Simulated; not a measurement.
Saddle point of CH4AlClF2, singlet (CH₃AlF₂ ([CH3][Al]([F])[F]) + HCl → AlClF₂ ([F][Al]([F])[Cl]) + CH₄; bonds formed: C2–H5; dative contacts that become bonds: Al1–Cl6; bonds broken: Al1–C2, H5–Cl6), PBE0-D4/def2-TZVP structure:

Al1  (-1.059, 0.024, 0.072)
C2  (0.850, -0.573, -0.090)
F3  (-1.965, -0.160, -1.287)
F4  (-1.762, -0.235, 1.536)
H5  (0.571, 1.083, 0.023)
Cl6  (-0.247, 2.254, 0.093)
H7  (0.887, -1.368, 0.665)
H8  (1.782, -0.015, 0.076)
H9  (0.942, -1.011, -1.088)
(Å)

Energies are electronic, without zero-point energy. Barriers and step energies count from the start structure reached by relaxing down the imaginary mode; all methods use the PBE0-D4 structures, on which another method's saddle can fall below an end. Basis: def2-TZVPP, with def2-QZVPP for the basis limit; cores frozen in the correlated methods. B3LYP uses VWN-RPA correlation. Extrapolation: Hartree–Fock as exp(−7.88 √X), correlation as X^−2.97.

```json
{"method": "SPW92", "barrier (eV)": "0.177", "step energy (eV)": "-1.240"}
{"method": "PBE-D4", "barrier (eV)": "0.333", "step energy (eV)": "-1.278"}
{"method": "BLYP-D4", "barrier (eV)": "0.465", "step energy (eV)": "-1.290"}
{"method": "r2SCAN-D4", "barrier (eV)": "0.363", "step energy (eV)": "-1.402"}
{"method": "B97M-V", "barrier (eV)": "0.519", "step energy (eV)": "-1.397"}
{"method": "PBE0-D4", "barrier (eV)": "0.423", "step energy (eV)": "-1.338"}
{"method": "B3LYP-D4", "barrier (eV)": "0.528", "step energy (eV)": "-1.339"}
{"method": "r2SCAN0-D4", "barrier (eV)": "0.441", "step energy (eV)": "-1.420"}
{"method": "BHLYP-D4", "barrier (eV)": "0.648", "step energy (eV)": "-1.409"}
{"method": "CAM-B3LYP-D4", "barrier (eV)": "?", "step energy (eV)": "-1.338"}
{"method": "wB97X-V", "barrier (eV)": "?", "step energy (eV)": "-1.353"}
{"method": "wB97M-V", "barrier (eV)": "?", "step energy (eV)": "-1.333"}
{"method": "B2PLYP", "barrier (eV)": "0.562", "step energy (eV)": "-1.364"}
{"method": "PBE-QIDH", "barrier (eV)": "0.500", "step energy (eV)": "-1.391"}
{"method": "RPA on PBE", "barrier (eV)": "0.614", "step energy (eV)": "-1.285"}
{"method": "HF", "barrier (eV)": "0.936", "step energy (eV)": "-1.513"}
{"method": "MP2", "barrier (eV)": "0.525", "step energy (eV)": "-1.386"}
{"method": "CCSD", "barrier (eV)": "0.659", "step energy (eV)": "-1.364"}
{"method": "CCSD(T)", "barrier (eV)": "0.591", "step energy (eV)": "-1.349"}
```

Problem. Fill in the withheld barriers. (An estimate is asked for; the value comes from the calculation.)

Solution. Computed: CAM-B3LYP-D4 0.574; wB97M-V 0.570; wB97X-V 0.573 eV. Each is the energy of the saddle less that of the start structure, by the same method.

For comparison, the barrier by CCSD(T) at an estimated basis limit (MP2 extrapolated from triple and quadruple zeta, plus CCSD(T) − MP2 in triple zeta) is 0.563 eV.

No T1 diagnostic of these runs exceeds 0.012.

Hydrogen chloride, the by-product of chloride precursors, can attack films and sites by steps of this kind.

Labels in which every atom is bracketed show which atoms are joined, not bond orders.

For scale, one of the runs: CCSD(T)/def2-TZVPP, 233 basis functions, launched by `dft run in.yaml --threads 4 --pin off --events-out ev --progress --plain --max-ram 9574MiB`. Time: 2.4 min of wall clock on 4 CPU threads of an Intel Xeon; the host was shared. Peak host memory: 4.1 GiB.
